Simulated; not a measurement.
The gradient vanishes at this geometry of AlBH2.

```xyz
4

Al    -0.7111     0.0000    -1.9188
B      0.0819     0.0000     0.2210
H     -0.6386     0.0000     1.2022
H      1.2678     0.0000     0.4955
```
Charge 0, spin multiplicity 1.

### Question
Minimum or saddle, according to PBE/6-31G, restricted as run?

### Answer
Minimum. Harmonic wavenumbers (cm⁻¹): 367, 448, 494, 1122, 2466, 2546.
